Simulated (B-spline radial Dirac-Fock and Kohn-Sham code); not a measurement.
Level of theory: a relativistic independent-particle model: LDA orbitals of the hole state, radiative multipoles to third order, Auger rates from the Coulomb interaction with a continuum orbital, Dirac-Fock energies; an atomic code on a B-spline grid. Free neutral atoms.

**Question.** Order these holes by fluorescence yield, smallest first.
A. Es M4 (3d3/2)
B. Ga M4 (3d3/2)
C. Hf K (1s)
D. As L3 (2p3/2)
E. Tb L2 (2p1/2)

**Answer.** B (6.36e-06), D (0.0155), A (0.0636), E (0.183), C (0.956).

Values without a named source are computed, but for edge energies of neutral atoms, which are taken from tables.
